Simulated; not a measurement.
Kinetic energies: the exact non-interacting value of the Kohn-Sham orbitals and orbital-free approximations, as 100 (|E| - |E exact|)/|E exact|, negative where the magnitude is too small. Species: No [Rn] 5f14 7s2; P [Ne] 3s2 3p3. Calculated with a radial shooting solver on a logarithmic mesh with Libxc functionals: non-relativistic Kohn-Sham, exchange-only LDA, spin-polarised, spherical densities, point nucleus. Every spin shell is full or empty, so the densities are truly spherical. Functionals are evaluated on that one density, not self-consistently.

functional            No        P
exact (hartree)  32772.3  338.889
Thomas-Fermi       -4.26    -7.39
von Weizsacker    -67.41   -38.19
TF + vW           +28.33   +54.42
TF + vW/9          -0.64    -0.52
TF + vW/5          +2.26    +4.97
LC94               +0.04    +0.16
APBEK              +0.05    +0.29
revAPBEK           +0.17    +0.66
Perdew 92          -0.63    -0.51
Thakkar            -0.84    -0.03
Pearson            -0.76    -1.61
LKT               +14.52   +31.27
PG1               +11.29   +25.36
DePristo-Kress     -0.20    +0.05

Timing: of two timed runs behind this, the shorter needed 0.13 s of wall time and the longer 0.38 s, on one thread (processor not recorded).
